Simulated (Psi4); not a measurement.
C4H14AlN, singlet, geometry from GFN2-xTB (such geometries of metal compounds can be far from the true shape), atoms displaced at random by about 0.08 Å a coordinate; HF/STO-3G, gradient in Psi4.

The Psi4 input:
```
memory 2 GB

molecule mol {
0 1
  Al    0.926802    0.356201   -0.033317
  H     2.091062   -0.616178   -0.331779
  C     0.866265    0.803512    1.982787
  H     0.107666    1.786300    2.357487
  H     1.840600    1.452985    2.396411
  H     0.876572    0.122858    2.714795
  C     0.424148    1.656007   -1.465048
  H     0.922728    2.693873   -1.101834
  H    -0.497334    1.880474   -1.712698
  H     1.040343    1.230893   -2.380659
  C    -0.578730   -1.706931   -1.382831
  N    -0.590404   -0.941471    0.066665
  C    -1.863089   -0.528501    0.424061
  H    -1.052662   -2.653116   -1.379915
  H    -1.078098   -0.926843   -2.089819
  H     0.460510   -1.827620   -1.646908
  H    -0.068367   -1.771518    0.614879
  H    -2.648736   -1.582897    0.554889
  H    -2.079661    0.057008   -0.153253
  H    -1.657864   -0.373250    1.530514
symmetry c1
no_reorient
no_com
}

set basis sto-3g
set reference rhf

gradient('scf')
print_variables()
```

It wrote (shortened):

```
gradient() will perform analytic gradient computation.

   => Loading Basis Set <=

    Name: STO-3G
    Role: ORBITAL
    Keyword: BASIS

         ---------------------------------------------------------
                                   SCF
               by Justin Turney, Rob Parrish, Andy Simmonett
                          and Daniel G. A. Smith
                              RHF Reference
         ---------------------------------------------------------

  ==> Geometry <==

    Molecular point group: c1
    Full point group: C1

    Geometry (in Angstrom), charge = 0, multiplicity = 1:

       Center              X                  Y                   Z               Mass
    ------------   -----------------  -----------------  -----------------  -----------------
         AL           0.926802000000     0.356201000000    -0.033317000000    26.981538530000
         H            2.091062000000    -0.616178000000    -0.331779000000     1.007825032230
         C            0.866265000000     0.803512000000     1.982787000000    12.000000000000
         H            0.107666000000     1.786300000000     2.357487000000     1.007825032230
         H            1.840600000000     1.452985000000     2.396411000000     1.007825032230
         H            0.876572000000     0.122858000000     2.714795000000     1.007825032230
         C            0.424148000000     1.656007000000    -1.465048000000    12.000000000000
         H            0.922728000000     2.693873000000    -1.101834000000     1.007825032230
         H           -0.497334000000     1.880474000000    -1.712698000000     1.007825032230
         H            1.040343000000     1.230893000000    -2.380659000000     1.007825032230
         C           -0.578730000000    -1.706931000000    -1.382831000000    12.000000000000
         N           -0.590404000000    -0.941471000000     0.066665000000    14.003074004430
         C           -1.863089000000    -0.528501000000     0.424061000000    12.000000000000
         H           -1.052662000000    -2.653116000000    -1.379915000000     1.007825032230
         H           -1.078098000000    -0.926843000000    -2.089819000000     1.007825032230
         H            0.460510000000    -1.827620000000    -1.646908000000     1.007825032230
         H           -0.068367000000    -1.771518000000     0.614879000000     1.007825032230
         H           -2.648736000000    -1.582897000000     0.554889000000     1.007825032230
[...]
  @DF-RHF Final Energy:  -450.31057343227064
    Total Energy =                       -450.3105734322706439
[...]

  Basis Set: STO-3G
    Blend: STO-3G
    Number of shells: 34
    Number of basis functions: 48
    Number of Cartesian functions: 48
    Spherical Harmonics?: true
    Max angular momentum: 1

  ==> DFJKGrad: Density-Fitted SCF Gradients <==

    Gradient:                    1
    J tasked:                  Yes
    K tasked:                  Yes
    wK tasked:                  No
    Integrals threads:           1
    Schwarz Cutoff:          1E-12
    Fitting Condition:       1E-10

   => Auxiliary Basis Set <=

  Basis Set: (STO-3G AUX)
    Blend: DEF2-UNIVERSAL-JKFIT
    Number of shells: 247
    Number of basis functions: 757
    Number of Cartesian functions: 884
    Spherical Harmonics?: true
    Max angular momentum: 4

  -Total Gradient:
     Atom            X                  Y                   Z
    ------   -----------------  -----------------  -----------------
       1        0.002682195384    -0.010362289152    -0.037363353645
       2        0.022621525801    -0.019698308509    -0.002012782988
       3       -0.035488324715    -0.231251761348     0.030659236178
       4       -0.040874825083     0.100474070196     0.037319819571
       5        0.051714578685     0.054507126106     0.050673272197
       6        0.021585828205     0.078182404326    -0.061745126755
       7       -0.205207904086     0.008821149320    -0.048726369639
       8        0.029445635745     0.068596616773     0.035329199156
       9        0.114113774238    -0.017064068850     0.032219586144
      10        0.042067182952    -0.039537987911    -0.044718362685
      11        0.014753032479    -0.123844404557    -0.022813843831
      12       -0.176023601797     0.154911145985     0.118601251183
      13        0.002744402656     0.404050123602    -0.389361281289
      14        0.022690786647     0.022107868471    -0.006820892913
      15       -0.022683330650     0.049418205890    -0.026980873453
      16       -0.007589555022     0.000704005391     0.004168353444
      17        0.057354145641    -0.062717738418     0.007855913278
      18       -0.059588492184    -0.102875088542     0.029881910008
      19        0.132121040264    -0.297051062681     0.257176686992
      20        0.033561904842    -0.037370006090     0.036657659048

  Variable Map:
  ----------------------------------------------------------------------------
[...]
  Array Variable Map:
  ----------------------------------------------------------------------------
[...]
[...]
```
